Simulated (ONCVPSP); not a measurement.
# chromium (Cr): ONCV pseudisation with LDA (Perdew-Wang 92), fully relativistic reference atom.

* Element: chromium
* Generator: ONCVPSP 4.0.1
* Type: optimised norm-conserving Vanderbilt (ONCV)
* Functional: LDA (Perdew-Wang 92)
* Relativity: fully relativistic
* Frozen core: [Ar]
* Valence charge: 6
* Reference configuration: 3d4.5 (charge +1.5)
* Partial waves: s scattering state at 0.4 Ha: rc 1.50 bohr, ncon 4, nbas 8, qcut 5.4 1/bohr, 3 projectors, debl 3.6 Ha; p scattering state at 0.28 Ha: rc 1.50 bohr, ncon 4, nbas 7, qcut 6 1/bohr, 2 projectors, debl 3.9 Ha; 3d: rc 1.45 bohr, ncon 4, nbas 8, qcut 13.2 1/bohr, 2 projectors, debl 1.5 Ha
* Local potential: polynomial inside 1.40 bohr (lpopt 5, dvloc0 0 Ha)
* Core correction: Teter function, fcfact 3, rcfact 1.25

Open shells are filled in proportion to 2j + 1.

All-electron outer shells of the reference configuration (LDA (PZ), scalar-relativistic, ld1.x):

| shell | level (eV) | outermost node (bohr) | outermost maximum (bohr) |
| --- | --- | --- | --- |
| 3d | -16.19 | – | 0.83 |

**Question.** Is a potential produced?

**Answer.** No. ONCVPSP 4.0.1 stopped with "optimize: ERROR ps0norm > uunorm, code will stop": the continuity conditions at rc already need more norm inside rc than the all-electron wave has, so norm conservation cannot be met. It happened in the s channel.

Run time: the ONCVPSP run behind this lasted 0.33 s of wall time on one thread (processor not recorded).
